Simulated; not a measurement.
Reactions of `[CH3][Zn][Se]C(F)(F)F`.

Computed with an electronic-structure code on PBE0-D4/def2-TZVP structures; ΔE is electronic, products minus reactants. CBS: MP2 limit from def2 TZ/QZ plus the TZ coupled-cluster correction, frozen cores. This one scheme is used for every species. DFT in def2-TZVPP. For Se outer-core shells are correlated without core-valence functions, which leaves a few kJ/mol of doubt a bond. Scalar relativity is left out up to krypton. Each species was taken in one conformer, which may not be the lowest.

```json
{"reaction": "`[CH3][Zn][Se]C(F)(F)F` + `CCC(C)C` → `[CH3][Zn][Se]C(C)C` + `CCC(F)(F)F`", "LDA (SPW92) (kJ/mol)": "-36", "PBE-D4 (kJ/mol)": "-35", "revPBE-D4 (kJ/mol)": "-33", "ωB97M-V (kJ/mol)": "-37", "CCSD(T)/CBS(def2) (kJ/mol)": "-45"}
{"reaction": "`[CH3][Zn][Se]C(F)(F)F` + `C#CO` → `FC(F)(F)[SeH]` + `C#C[O][Zn][CH3]`", "LDA (SPW92) (kJ/mol)": "36", "PBE-D4 (kJ/mol)": "36", "revPBE-D4 (kJ/mol)": "34", "ωB97M-V (kJ/mol)": "40", "CCSD(T)/CBS(def2) (kJ/mol)": "39"}
{"reaction": "`[CH3][Zn][Se]C(F)(F)F` + `CN([SiH3])[SiH3]` → `[CH3][Zn][N]([SiH3])[SiH3]` + `C[Se]C(F)(F)F`", "LDA (SPW92) (kJ/mol)": "28", "PBE-D4 (kJ/mol)": "25", "revPBE-D4 (kJ/mol)": "24", "ωB97M-V (kJ/mol)": "28", "CCSD(T)/CBS(def2) (kJ/mol)": "22"}
{"reaction": "`[CH3][Zn][Se]C(F)(F)F` + `C[SiH2]Cl` → `[CH3][Zn][SiH2]Cl` + `C[Se]C(F)(F)F`", "LDA (SPW92) (kJ/mol)": "135", "PBE-D4 (kJ/mol)": "129", "revPBE-D4 (kJ/mol)": "127", "ωB97M-V (kJ/mol)": "146", "CCSD(T)/CBS(def2) (kJ/mol)": "148"}
{"reaction": "`[CH3][Zn][Se]C(F)(F)F` + `C=CNC` → `C=C[NH][Zn][CH3]` + `C[Se]C(F)(F)F`", "LDA (SPW92) (kJ/mol)": "57", "PBE-D4 (kJ/mol)": "55", "revPBE-D4 (kJ/mol)": "53", "ωB97M-V (kJ/mol)": "58", "CCSD(T)/CBS(def2) (kJ/mol)": "54"}
```

Largest T1 diagnostic: 0.016, for `C#C[O][Zn][CH3]`.

Wall times of runs on species here (5 to 17 atoms): revPBE-D4/def2-TZVPP single point (14 runs), 0.4 to 23 s each on 2 to 4 threads, plus one NVIDIA H100 GPU for 3 of the runs; PBE0-D4/def2-TZVP vibrational analysis (12 runs), 10 s to 3.2 min each on 2 to 4 threads, plus one NVIDIA H100 GPU for 4 of the runs. They ran on various AMD EPYC, Arm Neoverse and Intel Xeon processors (where recorded). Some hosts and some GPUs were shared with other jobs. The program was a development build.
